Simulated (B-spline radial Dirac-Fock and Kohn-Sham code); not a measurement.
Ionisation of each subshell: Bh¹⁰³⁺

System: bohrium as Bh¹⁰³⁺, 1s2 2s2 (predicted ground configuration); nuclear rms radius 5.9733 fm (A = 270).

The run's input, task.json:

```json
{"items": [{
  "Z": 107,
  "q": 103,
  "cfg": [[1, 0, 2], [2, 0, 2]],
  "A": 270,
  "rrms": 5.9733,
  "do": ["binding"]
}]}
```

Run with: `python xray_run.py task.json out`

These are calculated numbers from a radial finite-basis atomic code; the model is multi-electron Dirac-Fock with separately optimised hole states, Breit and Lamb-shift corrections added in first order. The model has no electron correlation. Energies are counted from the vacuum level.

All terms are in eV, carry their sign (relaxation lowers the binding energy) and add up to the binding energy; ⟨r⟩ is the mean radius of the orbital in the initial state.

```csv
subshell,−ε (Koopmans),relaxation,Gaunt,retardation,QED,binding energy,⟨r⟩ (bohr)
K,186653.0,-9.13,-630.12,7.64,-452.08,185569.3,0.011
L1,47972.1,-0.56,-85.71,7.69,-89.67,47803.9,0.043
```

For the deepest level, K (1s), the Breit terms make up -0.335 % of the binding energy, QED -0.244 % and orbital relaxation -0.005 %.
